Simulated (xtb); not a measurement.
The aim was a calculation of C$_{2}$H$_{4}$Cl (SMILES C[CH-]Cl), charge -1, singlet, geometry from GFN2-xTB with GFN2-xTB (xtb).

xtb was given this input:
```
$ xtb mol.xyz --gfn 2 --chrg -1 --uhf 0 --json

# file mol.xyz
6

C    -0.04236295    0.94301768    0.11643630
C     1.46068694    0.70302549   -0.00366344
Cl   -0.80766603   -0.77835367    0.01458756
H     1.94738318    1.68689299   -0.01568052
H     1.83394692    0.15833098    0.87083844
H     1.80836665    0.15349103   -0.90076143
```

Output, abridged:

```
   ID    Z sym.   atoms
    1    6 C      1, 2
    2   17 Cl     3
    3    1 H      4-6

           -------------------------------------------------
          |                Calculation Setup                |
           -------------------------------------------------

           -------------------------------------------------
          |                 G F N 2 - x T B                 |
           -------------------------------------------------

          ...................................................
          :                      SETUP                      :
          :.................................................:
          :  # basis functions                  21          :
          :  # atomic orbitals                  20          :
          :  # shells                           10          :
          :  # electrons                        19          :
          :  max. iterations                   250          :
          :  Hamiltonian                  GFN2-xTB          :
          :  restarted?                      false          :
          :  GBSA solvation                  false          :
          :  PC potential                    false          :
          :  electronic temp.          300.0000000     K    :
          :  accuracy                    1.0000000          :
          :  -> integral cutoff          0.2500000E+02      :
          :  -> integral neglect         0.1000000E-07      :
          :  -> SCF convergence          0.1000000E-05 Eh   :
          :  -> wf. convergence          0.1000000E-03 e    :
          :  Broyden damping             0.4000000          :
          :  net charge                         -1          :
          :  unpaired electrons                  0          :
          ...................................................

 iter      E             dE          RMSdq      gap      omega  full diag
   1    -10.4405822 -0.104406E+02  0.595E+00    2.88       0.0  T
   2    -10.4789031 -0.383209E-01  0.294E+00    3.25       1.0  T
   3    -10.4808012 -0.189812E-02  0.117E+00    3.44       1.0  T
   4    -10.4815437 -0.742472E-03  0.472E-01    3.39       1.0  T
   5    -10.4817011 -0.157456E-03  0.261E-01    3.38       1.0  T
   6    -10.4817931 -0.919543E-04  0.128E-01    3.34       1.0  T
   7    -10.4817867  0.642862E-05  0.111E-01    3.35       1.0  T
   8    -10.4817824  0.423781E-05  0.110E-01    3.30       1.0  T
   9    -10.4818426 -0.601509E-04  0.230E-02    3.32       1.8  T
[...]
         :: total energy             -10.419615587354 Eh    ::
[...]
        20                          0.4156229              11.3097
      -------------------------------------------------------------
                  HL-Gap            0.1220116 Eh            3.3201 eV
             Fermi-level           -0.0280078 Eh           -0.7621 eV

     #   Z          covCN         q      C6AA      α(0)
     1   6 C        1.847    -0.314    40.909    10.332
     2   6 C        3.778    -0.023    21.008     6.530
     3  17 Cl       0.906    -0.514   116.245    16.494
     4   1 H        0.924    -0.055     4.213     3.210
     5   1 H        0.924    -0.043     3.930     3.100
     6   1 H        0.922    -0.051     4.123     3.176

 Mol. C6AA /au·bohr⁶  :        773.093876
 Mol. C8AA /au·bohr⁸  :      22400.324166
 Mol. α(0) /au        :         42.842394

Wiberg/Mayer (AO) data.
largest (>0.10) Wiberg bond orders for each atom

 ---------------------------------------------------------------------------
     #   Z sym  total        # sym  WBO       # sym  WBO       # sym  WBO
 ---------------------------------------------------------------------------
     1   6 C    1.891 --     2 C    1.036     3 Cl   0.797
     2   6 C    3.957 --     1 C    1.036     4 H    0.980     5 H    0.968
                             6 H    0.967
     3  17 Cl   0.820 --     1 C    0.797
     4   1 H    0.997 --     2 C    0.980
     5   1 H    0.998 --     2 C    0.968
     6   1 H    0.997 --     2 C    0.967
 ---------------------------------------------------------------------------

Topologies differ in total number of bonds
Writing topology from bond orders to xtbtopo.mol

molecular dipole:
                 x           y           z       tot (Debye)
 q only:        0.219      -0.036      -0.065
   full:        0.884      -0.219      -0.124       2.335
molecular quadrupole (traceless):
                xx          xy          yy          xz          yz          zz
 q only:       -1.737      -2.899      -0.956       0.128      -0.139       2.693
  q+dip:       -0.162      -2.607      -3.479       0.131      -0.454       3.641
   full:       -0.497      -2.060      -3.074       0.237      -0.467       3.571

           -------------------------------------------------
          | TOTAL ENERGY              -10.419615587354 Eh   |
          | GRADIENT NORM               0.009977365014 Eh/α |
          | HOMO-LUMO GAP               3.320104472966 eV   |
           -------------------------------------------------

normal termination of xtb
```

Question: What went wrong, and how is it mended?

Answer: The line of atom 4 (H) was lost. The run ends without an error, but with the wrong result: -10.41962 Eh against -10.99842 Eh for the correct input (363.2 kcal/mol). Signs: gap 3.32 eV in place of 4.65 eV; gradient norm 0.010 Eh/bohr in place of 0.000 Eh/bohr. Mend: put the missing hydrogen line back.
```diff
 # file mol.xyz
-6
+7
+H     -0.36931829     1.35703846    -0.87902207
```
